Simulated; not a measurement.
Two structures of C2H4FI, singlet, reached by relaxing down either side of one saddle point (PBE0-D4/def2-TZVP). Energies are electronic, without zero-point energy. Computed with an electronic-structure code (basis: def2-TZVPP and def2-QZVPP); correlated methods freeze the cores. Filled d shells of the heavier atoms are correlated. Core potentials replace the inner electrons of the atoms past krypton. The def2 sets are not built for correlating such inner shells, so the correlated values are less sure here. Extrapolation: Hartree–Fock as exp(−7.88 √X), correlation as X^−2.97. First:

```tsv
atom	x (Å)	y (Å)	z (Å)
I1	-2.2914	-0.1124	-0.7201
C2	-0.2467	-0.6055	-0.2041
H3	0.1478	-1.0713	-1.1067
F4	-0.2625	-1.5381	0.7869
C5	0.5150	0.6088	0.2299
H6	0.5481	1.3437	-0.5743
H7	1.5374	0.3118	0.4822
H8	0.0521	1.0630	1.1062
```

Second:

```
8
angstrom
I -3.0069 1.1830 0.3730
C 0.6059 -0.8564 -0.3505
H 0.4780 -1.1125 -1.3966
F 0.4183 -1.9038 0.4501
C 0.9040 0.3418 0.1155
H 1.0535 1.1564 -0.5796
H 1.0252 0.5225 1.1760
H -1.4780 0.6690 0.2121
```

(1) Which bonds change from the first to the second?

(2) Give the saddle point's structure and its height above each. (To be estimated.)

The T1 diagnostic stays at or below 0.029. The T1 diagnostic is large here, which may signal multireference character or strong orbital relaxation, so CCSD(T) is less sure.

Results:

(1) C₂H₄FI (CC(F)I) → C₂H₃F (C=CF) + HI; bonds formed: I1–H8; bonds broken: I1–C2, C5–H8.

(2) Computed: 2.403 eV above the first and 1.425 eV above the second (CCSD(T) at an estimated basis limit (MP2 extrapolated from triple and quadruple zeta, plus CCSD(T) − MP2 in triple zeta)).
I1  (-2.642, 0.449, -0.046)
C2  (0.264, -0.756, -0.304)
H3  (-0.045, -0.958, -1.325)
F4  (0.255, -1.793, 0.460)
C5  (0.607, 0.499, 0.208)
H6  (0.997, 1.194, -0.532)
H7  (1.097, 0.496, 1.177)
H8  (-0.533, 0.870, 0.360)
(Å)

For scale, one of the runs: CCSD(T)/def2-TZVPP, 199 basis functions (an equivalent command: `dft run in.yaml --threads 4`). The run took 99 s on 4 CPU threads (shared host), with 2.9 GiB of host memory at its peak.
